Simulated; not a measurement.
Isoelectronic series with 40 electrons, all held in the configuration [Kr] 4d2 5s2, which need not be the ground one along the series. All-electron calculation, scalar-relativistic Kohn-Sham, LDA (Slater exchange, Perdew-Wang correlation), spin-unpolarised, spherical densities, finite nucleus; Fermi nuclear charge, rms radius of each element as measured or else 0.836 A^(1/3) + 0.57 fm. Program: a radial shooting solver on a logarithmic mesh with Libxc functionals. Total energies (hartree) and mean radii <r> (bohr):

ion    E (hartree)      4d      5s      4p
Zr     -3594.55607   2.296   3.695   1.369
Tc3+   -4278.59894   1.432   2.473   1.134
Pd6+   -5029.34897   1.121   1.943  0.9700
In9+   -5847.48960  0.9380   1.624  0.8495
Te12+  -6733.96219  0.8120   1.403  0.7568
Cs15+   -7689.8940  0.7185   1.239  0.6830
Ce18+   -8716.5536  0.6456   1.111  0.6225
Pm21+   -9815.3664  0.5869   1.007  0.5720
Gd24+  -10987.8892  0.5384  0.9215  0.5291
Ho27+  -12235.9505  0.4975  0.8492  0.4921
Yb30+  -13561.4372  0.4626  0.7871  0.4598
Ta33+  -14966.5729  0.4323  0.7331  0.4314
Os36+  -16453.7100  0.4058  0.6857  0.4063
Au39+  -18025.5710  0.3823  0.6436  0.3837
Pb42+  -19685.0384  0.3615  0.6060  0.3634
At45+  -21435.5199  0.3427  0.5720  0.3451
Ra48+  -23280.2725  0.3258  0.5412  0.3283
Pa51+  -25224.4415  0.3105  0.5131  0.3130
Pu54+  -27271.1891  0.2965  0.4873  0.2990
Bk57+  -29428.2718  0.2837  0.4634  0.2860
Fm60+  -31699.4613  0.2719  0.4413  0.2740
Lr63+  -34092.5687  0.2610  0.4207  0.2629
Sg66+  -36616.1705  0.2509  0.4014  0.2525
Mt69+  -39278.4861  0.2415  0.3834  0.2428

4d drops below 5s between Zr and Tc3+.

Time and hardware: 24 timed runs behind this took 0.07 to 0.15 s of wall time each (median 0.08 s), on one thread (processor not recorded).
